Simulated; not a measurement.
Trial structure: H4O2Si3, drawn as O/[SiH]=[Si]1\O[SiH2]1.

```xyz
9

O      2.9989     0.1885    -0.3360
Si    -2.1630    -0.0373    -0.0183
O     -1.4121     0.5437    -1.5117
Si    -0.2560     0.0473    -0.1388
Si     1.6054    -0.2036     0.6241
H      2.8828     0.5426    -1.2771
H     -2.7406     1.0417     0.7967
H     -2.6906    -1.4052    -0.1301
H      1.7752    -0.7179     1.9911
```
Charge 0, spin multiplicity 1.

Where does a relaxation with PBE0/def2-TZVP, restricted take it?

After 44 energy evaluations the energy has fallen by 370.7 kJ/mol and it rearranges. Against the intended bonding: No longer counted as bonds: Si2–Si4 (1.91 → 2.86 Å). Newly counted as bonds: Si2–Si5 (3.83 → 2.35 Å). The end point (C1): minimum.

Final geometry:
Bond lengths (Å): O1–Si5 1.655, O1–H6 0.958, Si2–O3 1.698, Si2–Si5 2.346, Si2–H7 1.491, Si2–H8 1.490, O3–Si4 1.663, Si4–Si5 2.476, Si5–H9 1.495; angles (°): Si5–O1–H6 117.1, O3–Si2–Si5 85.2, O3–Si2–H7 108.6, O3–Si2–H8 109.1, Si5–Si2–H7 117.3, Si5–Si2–H8 125.9, H7–Si2–H8 107.0, Si2–O3–Si4 116.5, O3–Si4–Si5 81.8, O1–Si5–Si2 127.3, O1–Si5–Si4 135.4, O1–Si5–H9 104.9, Si2–Si5–Si4 72.7, Si2–Si5–H9 106.5, Si4–Si5–H9 105.3.

Another start of this set ends 207.4 kJ/mol lower at this level (bonds 4 H–Si, 4 O–Si, 1 Si–Si; C2v). Bonds are judged by distance (1.2 times the sum of covalent radii, 1.32 for bridging hydrogen, 1.5 where pieces are held stiffly; atoms across a flat four-ring of two O, N, S or halogen bridges, and doubly bridged s-block atoms, are not joined).
